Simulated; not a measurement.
Ionisation of neutral californium, [Rn] 5f10 7s2, to [Rn] 5f10 7s1 as the strength of local exchange is varied. Method: scalar-relativistic Kohn-Sham, Slater X-alpha exchange (alpha = 2/3 is LDA exchange), no correlation, spin-unpolarised, spherical densities, finite nucleus; Fermi nuclear charge, rms radius 5.84 fm (estimated from 0.836 A^(1/3) + 0.57 fm); computed with a radial shooting solver on a logarithmic mesh with Libxc functionals.

| alpha | E(Cf) (hartree) | exchange (hartree) | IE (eV) | -e of the level emptied (eV) | <r> of it (bohr) |
|---|---|---|---|---|---|
| 0.593 | -32830.4384 | -447.0498 | 5.577 | 2.989 (7s) | 4.083 |
| 0.667 | -32886.7902 | -503.7575 | 5.942 | 3.313 (7s) | 4.000 |
| 0.742 | -32944.0087 | -561.4368 | 6.328 | 3.662 (7s) | 3.917 |
| 0.886 | -33054.1638 | -672.7596 | 7.110 | 4.380 (7s) | 3.768 |
| 0.901 | -33065.6607 | -684.3994 | 7.194 | 4.458 (7s) | 3.753 |
| 0.913 | -33074.8611 | -693.7172 | 7.262 | 4.521 (7s) | 3.741 |

NIST Atomic Spectra Database: 6.282 eV (measured). The Delta-SCF value meets it near alpha = 0.73. Spin polarisation and multiplet splitting are left out, so open shells lie too high by an amount that depends on their filling. Spin-orbit splitting is averaged out at the scalar-relativistic level.

Beside tabulated values, note that spin-unpolarised runs miss the spin-polarisation part of the exchange energy of open shells, and scalar-relativistic runs lack spin-orbit coupling.

Cost: 12 timed runs behind this took 0.23 to 0.25 s of wall time each (median 0.23 s), on one thread (processor not recorded).
